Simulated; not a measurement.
Energy profile

The step: CH₄FGaS ([CH3][Ga]([F])[SH]) → CH₃GaS ([CH3][Ga][S]) + HF; bonds formed: F2–H4; bonds broken: Ga1–F2, S3–H4 (atoms numbered as in the saddle structure below).

```xyz
8
angstrom
Ga -0.5853 -0.0892 -0.2865
F 0.6997 -0.7542 -1.7462
S -2.0123 -0.6044 -1.7193
H -0.3434 -0.8663 -2.1490
C 0.4111 0.4962 1.2584
H 1.0398 -0.3232 1.6095
H 1.0509 1.3334 0.9752
H -0.2604 0.8077 2.0579
```

Electronic energies by CCSD(T) at an estimated basis limit (MP2 extrapolated from triple and quadruple zeta, plus CCSD(T) − MP2 in triple zeta), on PBE0-D4/def2-TZVP structures; CH$_{4}$FGaS, singlet; no counterpoise correction. Program: an electronic-structure code. Basis: def2-TZVPP and def2-QZVPP. Cores are frozen in the correlated methods. Filled d shells of the heavier atoms are correlated. The def2 sets are not built for correlating such inner shells, so the correlated values are less sure here. Extrapolation: Hartree–Fock as exp(−7.88 √X), correlation as X^−2.97.

**Question.** Give the profile in kcal/mol, counted from the start structure. (To be estimated.)

**Answer.** By the calculation:
| point | kcal/mol |
| --- | --- |
| start structure | 0.00 |
| saddle | 31.73 |
| end structure | 28.18 |
| separated: CH$_{3}$GaS (linked as [CH3][Ga][S]; Ga1, S3, C5, H6, H7, H8; singlet) + HF (F2, H4; singlet) | 36.38 |

The T1 diagnostic stays at or below 0.017.

For scale, one of the runs: CCSD(T)/def2-TZVPP, 208 basis functions (an equivalent command: `dft run in.yaml --threads 4`). Time: 64 s of wall clock on 4 CPU threads; the host was shared. Peak host memory: 2.8 GiB.
